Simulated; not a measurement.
Reactions of CH7NO2Si, SMILES `NC[SiH](O)O`.

Computed with an electronic-structure code on PBE0-D4/def2-TZVP structures; ΔE is electronic, products minus reactants. CCSD(T)/CBS is the MP2 limit (def2-TZVPP, def2-QZVPP) plus CCSD(T) − MP2 in def2-TZVPP, frozen cores. This one scheme is used for every species. For Br, Ga outer-core shells are correlated without core-valence functions, which leaves a few kJ/mol of doubt a bond. Scalar relativity is left out up to krypton. Each species was taken in one conformer, which may not be the lowest.

| reaction | MP2/CBS(def2) (kcal/mol) | CCSD(T)/CBS(def2) (kcal/mol) |
| --- | --- | --- |
| `NC[SiH](O)O` + H₂ → `O[SiH2]O` + CH₃NH₂ | -4.3 | -5.2 |
| `NC[SiH](O)O` + NH₃ → `NCN` + `O[SiH2]O` | 13.8 | 13.2 |
| `NC[SiH](O)O` + `[SH][Ga]([SH])[Br]` → `NC[SiH](O)Br` + `[OH][Ga]([SH])[SH]` | 18.3 | 18.7 |
| `NC[SiH](O)O` + `CNC` → `CN(C)[SiH](O)O` + CH₃NH₂ | -19.1 | -18.4 |

Largest T1 diagnostic: 0.013, for `[OH][Ga]([SH])[SH]`.

Wall-clock times of runs on species here: PBE0-D4/def2-TZVP vibrational analysis (7 runs), 0.15 s to 2.8 min each. They ran on 2 to 4 threads of AMD EPYC 7R13 or Arm Neoverse V1 (where recorded). Some shared hosts; development build.
